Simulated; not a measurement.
Reactions of C₂H₇GaO, SMILES `CC[O][GaH2]`.

Calculated with an electronic-structure code (gas phase, PBE0-D4/def2-TZVP geometries, no zero-point term in ΔE). CCSD(T)/CBS is the MP2 limit (def2-TZVPP, def2-QZVPP) plus CCSD(T) − MP2 in def2-TZVPP, frozen cores. This one scheme is used for every species. Double bonds are as drawn, so ΔE can hold a change between cis and trans. DFT in def2-TZVPP. Elements past krypton have def2 core potentials. For Ga, I outer-core shells are correlated without core-valence functions, which leaves a few kJ/mol of doubt a bond. Scalar relativity is left out up to krypton. Each species was taken in one conformer, which may not be the lowest. Close contacts that the SMILES don't draw, and that count in the energies: Ga···S 2.53 Å in `S[PH][GaH2]`.

```
                                                             reaction  CCSD(T)/CBS(def2) (kJ/mol)
           `CC[O][GaH2]` + `CC(C)(C)N` → `CCNC(C)(C)C` + `[OH][GaH2]`                         -15
                         `CC[O][GaH2]` + `PS` → `S[PH][GaH2]` + `CCO`                          -2
             `CC[O][GaH2]` + `BCC(C)N` → `[BH2][GaH][O]CC` + `CC(C)N`                           4
             `CC[O][GaH2]` + `ClBC1CO1` → `[GaH2][CH]1CO1` + `CCOBCl`                         -55
                    `CC[O][GaH2]` + `CC=O` → `C[C](=O)[GaH2]` + `CCO`                           ?
          `CC[O][GaH2]` + `OCC(F)(F)F` → `FC(F)(F)C[O][GaH2]` + `CCO`                         -11
`CC[O][GaH2]` + `C/N=C(\C)[SiH3]` → `C/N=[C](\C)[GaH2]` + `CCO[SiH3]`                         -19
                `CC[O][GaH2]` + `OC(Cl)I` → `COC(Cl)I` + `C[O][GaH2]`                           ?
                          `CC[O][GaH2]` + `BO` → `B[O][GaH2]` + `CCO`                           ?
                          `CC[O][GaH2]` + PH₃ → `[PH2][GaH2]` + `CCO`                          15
```

**Question.** Fill in the missing values. (Estimate.)

**Answer.** The calculation gave: `CC[O][GaH2]` + `CC=O` → `C[C](=O)[GaH2]` + `CCO`: +81.7 kJ/mol; `CC[O][GaH2]` + `OC(Cl)I` → `COC(Cl)I` + `C[O][GaH2]`: +56.1 kJ/mol; `CC[O][GaH2]` + `BO` → `B[O][GaH2]` + `CCO`: +3.9 kJ/mol.

Largest T1 diagnostic: 0.017, for `C[C](=O)[GaH2]`.

Wall times of runs on species here (4 to 22 atoms): PBE0-D4/def2-TZVPP single point (27 runs), 0.65 to 6.5 s each on 2 to 4 threads, plus one NVIDIA H100 GPU for 3 of the runs; CCSD(T)/def2-QZVPP single point (4 runs), 4.3 to 47 s each on 2 threads, plus one NVIDIA H100 GPU for one of the runs; PBE0-D4/def2-TZVP relaxation (27 runs), 2.5 s to 2 min each on 2 to 4 threads, plus one NVIDIA H100 GPU for 3 of the runs; PBE0-D4/def2-TZVP vibrational analysis (22 runs), 8.5 s to 5.1 min each on 2 to 4 threads. They ran on various AMD EPYC, Arm Neoverse and Intel Xeon processors (where recorded). Some hosts and some GPUs were shared with other jobs. The program was a development build.
